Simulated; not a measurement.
Input file:

```yaml
crystal:
  periodic: [false, false, false]
  atoms:
    - { symbol: Ge, position_ang: [0.0, 0.0, 0.0] }
    - { symbol: H, position_ang: [0.0, 0.0, 1.8] }
    - { symbol: H, position_ang: [1.4616, 0.0, -0.5162] }
    - { symbol: H, position_ang: [-0.73, 1.2648, -0.5162] }
    - { symbol: H, position_ang: [-0.73, -1.2648, -0.5162] }
    - { symbol: F, position_ang: [0.0, 0.0, 3.02] }
magnetization:
  spin_polarized: true
  initial_magnetization: 1
basis:
  gaussian: { orbitals: def2-SVPD }
hamiltonian:
  xc: r2scan
  dispersion: d4
relax:
  f_tol: 0.15
  max_steps: 25
  restrain:
    - { distance: [1, 5], at: 0.92, k: 30.0 }
    - { distance: [0, 1], at: 2.75, k: 30.0 }
```

Command:

```bash
$ dft run input.yaml --threads 4 --pin off --max-ram 5120MiB --backend cpu --events-out ev --progress --plain --runs-dir out
```

Hardware: 4 threads of Arm Neoverse V1 (shared host).

Task: Roughly how long does this run take, and how much memory?

Result: 14 s, with a peak of 0.22 GiB, for 6 ionic steps.
